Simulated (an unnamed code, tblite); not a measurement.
Removing an electron: InH2(OEt) (C₂H₇InO). Total charge 0; singlet. Geometry: r2SCAN-D4/def2-SVP. The unnamed code, gas phase; energy differences of separate SCF runs; the oxidised species was run as a doublet alone.

```xyz
11

In   -0.5871    1.4254    1.5541
H    -1.7366    2.6554    1.8627
H     0.7035    0.7371    2.4531
O    -0.9645    0.7443   -0.2974
C    -0.3597   -0.2509   -1.0723
C     0.7928   -0.9863   -0.4078
H    -1.1329   -0.9905   -1.3702
H     0.0026    0.2025   -2.0193
H     1.2116   -1.7544   -1.0787
H     1.6080   -0.2917   -0.1410
H     0.4623   -1.4908    0.5167
```

In the def2 sets In takes a core potential; there is no spin–orbit coupling. The xTB rows come from tblite. HOMO above LUMO, or a gap near zero within one spin, warns that the state may not be the lowest or that an electron is smeared out.

```tsv
level	−HOMO (eV)	vertical IE (eV)	−LUMO (eV)	HOMO–LUMO gap (eV)	remarks
GFN1-xTB	10.91	14.02	5.02	5.89	–
GFN2-xTB	10.63	13.60	7.29	3.34	–
PBE-D4/def2-TZVP	5.81	9.06	2.18	3.63	gap within one spin near zero (+1 doublet)
r2SCAN-D4/def2-TZVP	6.04	9.10	1.91	4.13	–
PBE0-D4/def2-TZVP	7.16	9.16	1.50	5.66	–
```

  Raw xTB energy differences between charge states are shifted by several eV; the methods need an empirical correction for them.

Run times (inputs of 11 atoms), wall time on Arm Neoverse V2: r2SCAN-D4/def2-TZVP single point in the unnamed code (2 runs), 3.1 to 17 s each on 4 threads. Each time covers all that its run computed. The hosts were shared, so the times are rough. The unnamed code was a development build.
